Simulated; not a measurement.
Reactions of C2H6SSi2, SMILES `C#C[SiH2]S[SiH3]`.

Isolated molecules relaxed with PBE0-D4/def2-TZVP; ΔE leaves out vibrations. CCSD(T)/CBS adds triple-zeta CCSD(T) − MP2 to the extrapolated MP2 energy (def2 sets, frozen cores). This one scheme is used for every species. Functionals use def2-TZVPP. def2 core potentials past Kr. For Ge, Hf outer-core shells are correlated without core-valence functions, which leaves a few kJ/mol of doubt a bond. Scalar relativity is left out up to krypton. One conformer a species, not always the lowest.

```
                                                                                        reaction  CCSD(T)/CBS(def2) (kJ/mol)
                      `C#C[SiH2]S[SiH3]` + `[CH3][Ge][OH]` → `[CH3][Ge][O][SiH3]` + `C#C[SiH2]S`                         -33
                             `C#C[SiH2]S[SiH3]` + `[SiH3]S` → `[SiH3]S[SiH2]S[SiH3]` + acetylene                         -38
                                   `C#C[SiH2]S[SiH3]` + `CC(C)S` → `CC(C)S[SiH3]` + `C#C[SiH2]S`                           ?
                                             `C#C[SiH2]S[SiH3]` + H₂O → `C#C[SiH2]O` + `[SiH3]S`                         -23
                     `C#C[SiH2]S[SiH3]` + `F[SiH]1CO1` → `F[Si@@H]1O[C@H]1[SiH3]` + `C#C[SiH2]S`                          66
                                     `C#C[SiH2]S[SiH3]` + `N=CF` → `F/C=N/[SiH3]` + `C#C[SiH2]S`                          20
`C#C[SiH2]S[SiH3]` + `[OH][Hf]([Cl])([Cl])[Cl]` → `[SiH3][O][Hf]([Cl])([Cl])[Cl]` + `C#C[SiH2]S`                           ?
                      `C#C[SiH2]S[SiH3]` + `C[O][AlH][SH]` → `C[O][AlH][S][SiH3]` + `C#C[SiH2]S`                           5
```

Fill in the missing values. (Best estimate.)

Computed: `C#C[SiH2]S[SiH3]` + `CC(C)S` → `CC(C)S[SiH3]` + `C#C[SiH2]S`: +10.1 kJ/mol; `C#C[SiH2]S[SiH3]` + `[OH][Hf]([Cl])([Cl])[Cl]` → `[SiH3][O][Hf]([Cl])([Cl])[Cl]` + `C#C[SiH2]S`: -45.7 kJ/mol.

Largest T1 diagnostic: 0.014, for `[CH3][Ge][OH]`.

Wall-clock times of runs on species here (3 to 15 atoms): PBE0-D4/def2-TZVPP single point (19 runs), 0.2 to 6.5 s each on 2 to 4 threads, plus one NVIDIA H100 GPU for 3 of the runs; PBE0-D4/def2-TZVP vibrational analysis (15 runs), 0.8 s to 7.9 min each on 2 to 4 threads, plus one NVIDIA H100 GPU for one of the runs. They ran on various AMD EPYC and Arm Neoverse processors (where recorded). Some hosts and some GPUs were shared, so the times are rough. The program was a development build.
